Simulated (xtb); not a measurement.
xtb input (GFN-FF):

```bash
xtb mol.xyz --gfnff --opt tight --chrg 0 --uhf 3
```
mol.xyz:
```
2

Nb    -0.00000000    -0.00000000    -0.27558383
O      0.00000000     0.00000000     1.41236713
```

End of the output:

```
         :::::::::::::::::::::::::::::::::::::::::::::::::::::
         ::                     SUMMARY                     ::
         :::::::::::::::::::::::::::::::::::::::::::::::::::::
         :: total energy              -0.281780955345 Eh    ::
         :: gradient norm              0.000244439667 Eh/a0 ::
         ::.................................................::
         :: bond energy               -0.141092474487 Eh    ::
         :: angle energy               0.000000000000 Eh    ::
         :: torsion energy             0.000000000000 Eh    ::
         :: repulsion energy           0.007297305681 Eh    ::
         :: electrostat energy        -0.147517065788 Eh    ::
         :: dispersion energy         -0.000468720751 Eh    ::
         :: HB energy                  0.000000000000 Eh    ::
         :: XB energy                  0.000000000000 Eh    ::
         :: bonded atm energy          0.000000000000 Eh    ::
         :: external energy            0.000000000000 Eh    ::
         :: add. restraining           0.000000000000 Eh    ::
         :: total charge              -0.000000000000 e     ::
         :::::::::::::::::::::::::::::::::::::::::::::::::::::

           -------------------------------------------------
          |                Property Printout                |
           -------------------------------------------------

molecular dipole:
                 x           y           z       tot (Debye)
 q only:        0.000       0.000      -1.673       4.251
           -------------------------------------------------
          |                Geometry Summary                 |
           -------------------------------------------------

      molecular mass/u    :      108.9057779
   center of mass at/Å    :        0.0000000       0.0000000      -0.0380951
  moments of inertia/u·Å² :        0.0000000E+00   0.4026907E+02   0.4026907E+02
rotational constants/cm⁻¹ :             Infinity   0.4186248E+00   0.4186248E+00

optimized geometry written to: xtbopt.xyz

           -------------------------------------------------
          | TOTAL ENERGY               -0.281780955345 Eh   |
          | GRADIENT NORM               0.000244439667 Eh/α |
           -------------------------------------------------
########################################################################
[WARNING] Runtime exception occurred
-1- gfnff_setup: Could not read topology file.
########################################################################

------------------------------------------------------------------------
------------------------------------------------------------------------
 total:
 SCF:
 ANC optimizer:
```
